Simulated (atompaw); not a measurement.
## Building the PAW (atompaw) potential for manganese (PBE, scalar-relativistic).

atompaw 4.2.0.5 was run on this input:

```
Mn 25
GGA-PBE scalarrelativistic loggrid 1500 logderivrange -6 5 276
4 4 3 0 0 0
4 1 0
3 2 5
0 0 0
c
c
c
v
c
v
v
v
2
2.10 1.95 1.95 1.70
y
1.35
n
n
y
0.9
n
custom polynom2 7 10 vanderbiltortho besselshape
3 1 vpsmatchnc
2.10
2.10
0.90
1.75
2.10
2.10
PWSCFOUT
UPFDX 0.0125d0 UPFXMIN -7.d0 UPFZMESH 25.d0
END
```

Command:

```bash
atompaw < Mn.input > Mn.log
```

The program printed (summary file):

```
Completed calculations for Mn (AE)

 Exchange-correlation type: GGA, Perdew-Burke-Ernzerhof

 Radial integration grid is logarithmic
 r0 =   3.3078265E-04 h =   8.2695663E-03   n =      1500 rmax =   8.0000000E+01

 Scalar relativistic calculation

 AEatom converged in  43 iterations
   nz     =  25.00
   delta  =       6.907566811959E-16

 All Electron Orbital energies:
  n  l      occupancy      energy
  1  0      2.0000000E+00 -4.7256315E+02
  2  0      2.0000000E+00 -5.4679200E+01
  3  0      2.0000000E+00 -6.3120229E+00
  4  0      2.0000000E+00 -3.7537475E-01
  2  1      6.0000000E+00 -4.6318020E+01
  3  1      6.0000000E+00 -4.0125296E+00
  4  1      0.0000000E+00 -1.0071864E-01
  3  2      5.0000000E+00 -4.9766622E-01

 Total energy
   Total                    :    -2316.59157171056540

 ---
 Completed calculations for Mn (SC)

 Exchange-correlation type: GGA, Perdew-Burke-Ernzerhof

 Radial integration grid is logarithmic
 r0 =   3.3078265E-04 h =   8.2695663E-03   n =      1500 rmax =   8.0000000E+01

 Scalar relativistic calculation

 SCatom converged in   3 iterations
   nz     =  25.00
   delta  =       3.668512031237E-17

 Valence Electron Orbital energies:
  n  l      occupancy      energy
   4  0      2.0000000E+00 -3.7537475E-01
   3  1      6.0000000E+00 -4.0125296E+00
   4  1      0.0000000E+00 -1.0071864E-01
   3  2      5.0000000E+00 -4.9766622E-01

 Total energy
   Total                    :    -2316.59157170063099
   Valence                  :     -229.09980411790008

 PAW parameters:
       lmax =            2
         rc =    2.1027885054891047
        irc =         1060
   rc_shape =    1.9519445345143527
    rc_vloc =    1.9519445345143527
    rc_core =    1.7099925937133740
   Vloc: VPS match (norm-conservation) with l= 3;e=   1.0000E+00
   Projector type: improved polynomial pseudization + Vanderbilt ortho.
   Bessel compensation charge shape zeroed at   1.9519E+00

 Number of basis functions     6
 No.   n  nodes  l      Energy         Cp coeff         Occ
  1    4    3    0   -0.3753747E+00  0.8124795E+02  0.2000000E+01
  2  999    4    0    0.1350000E+01  0.5576597E+01  0.0000000E+00
  3    3    1    1   -0.4012530E+01 -0.9414289E+00  0.6000000E+01
  4    4    2    1   -0.1007186E+00  0.4445324E+02  0.0000000E+00
  5    3    0    2   -0.4976662E+00  0.1060220E+01  0.5000000E+01
  6  999    1    2    0.9000000E+00 -0.4312273E+01  0.0000000E+00

 Eigenvalues of overlap operator (in the basis of projectors):
    1        3.98204870E-01
    2        9.23840231E-01
    3        4.30389746E+00
    4        7.48326668E+02
    5        1.20390627E+03
    6        6.96938153E+07

 Orbital leakage outside PAW augmentation regions
   orb  is_core?  %out_of_sphere
   1 0    T          -0.00
   2 0    T           0.00
   3 0    T           0.26
   4 0    F          80.00
   2 1    T           0.00
   3 1    F           0.79
   4 1    F          93.83
   3 2    F          10.97

 Summary of PAW energies
   Total valence energy     :   -229.09982388898732
   Smooth energy            :     21.01726038104906
   One center               :   -250.11708427003637
   Smooth kinetic           :     41.40592176485606
   Vloc energy              :    -18.78352175149649
   Smooth exch-corr         :     -9.73475336683064
   One-center xc            :    -94.10878813686521
```

A Bessel basis up to 400 Ry misses an occupied level by 0.17 Ry, so cutoffs were not judged. Note: ghost state, extra bound levels that the all-electron valence spectrum of the same l lacks: s at -158.0 eV (other channels not judged).

The run took about 13 s on one core of a shared server CPU.
